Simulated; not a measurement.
Values are calculated unless marked as measured or tabulated.
Neutral beryllium, configuration [He] 2s1 2p1 (not the ground configuration). Code: a radial shooting solver on a logarithmic mesh with Libxc functionals. Model: scalar-relativistic Kohn-Sham, SCAN, spin-unpolarised, spherical densities, finite nucleus; meta-GGA in the generalised Kohn-Sham scheme; Fermi nuclear charge, rms radius 2.519 fm.

Normalised radial functions P(r) = r R(r), r in bohr:

| r | 1s | 2s | 2p |
|---|---|---|---|
| 0.02993 | 0.3907 | 0.0764 | 0.0013 |
| 0.03714 | 0.4711 | 0.0921 | 0.0020 |
| 0.0461 | 0.5642 | 0.1102 | 0.0030 |
| 0.05721 | 0.6700 | 0.1306 | 0.0045 |
| 0.07101 | 0.7873 | 0.1531 | 0.0068 |
| 0.08813 | 0.9133 | 0.1769 | 0.0102 |
| 0.1094 | 1.0427 | 0.2006 | 0.0150 |
| 0.1368 | 1.1719 | 0.2229 | 0.0223 |
| 0.1698 | 1.2800 | 0.2391 | 0.0324 |
| 0.2108 | 1.3578 | 0.2460 | 0.0465 |
| 0.2616 | 1.3901 | 0.2386 | 0.0657 |
| 0.3247 | 1.3630 | 0.2115 | 0.0912 |
| 0.4029 | 1.2683 | 0.1598 | 0.1242 |
| 0.5001 | 1.1075 | 0.0805 | 0.1653 |
| 0.6256 | 0.8863 | -0.0299 | 0.2159 |
| 0.7765 | 0.6491 | -0.1580 | 0.2718 |
| 0.9637 | 0.4227 | -0.3032 | 0.3375 |
| 1.196 | 0.2391 | -0.4462 | 0.4068 |
| 1.484 | 0.1143 | -0.5622 | 0.4704 |
| 1.842 | 0.0455 | -0.6278 | 0.5183 |
| 2.287 | 0.0147 | -0.6270 | 0.5371 |
| 2.861 | 0.0034 | -0.5531 | 0.5162 |
| 3.55 | 0.0006 | -0.4284 | 0.4563 |
| 4.406 | 0.0001 | -0.2862 | 0.3658 |
| 5.469 | 0.0000 | -0.1614 | 0.2578 |
| 6.787 | 0.0000 | -0.0726 | 0.1589 |
| 8.424 | 0.0000 | -0.0253 | 0.0832 |
| 10.45 | 0.0000 | -0.0065 | 0.0359 |

1s: eigenvalue -110.32 eV, 0 radial nodes, <r> = 0.418 bohr, 90 % of the charge inside 0.753 bohr. 2s: eigenvalue -6.398 eV, 1 radial node at r = 0.592 bohr, <r> = 2.61 bohr, 90 % of the charge inside 4.13 bohr. 2p: eigenvalue -2.391 eV, 0 radial nodes, <r> = 3.16 bohr, 90 % of the charge inside 5.30 bohr.

The calculation behind this took 0.27 s (wall time) on one thread (processor not recorded).
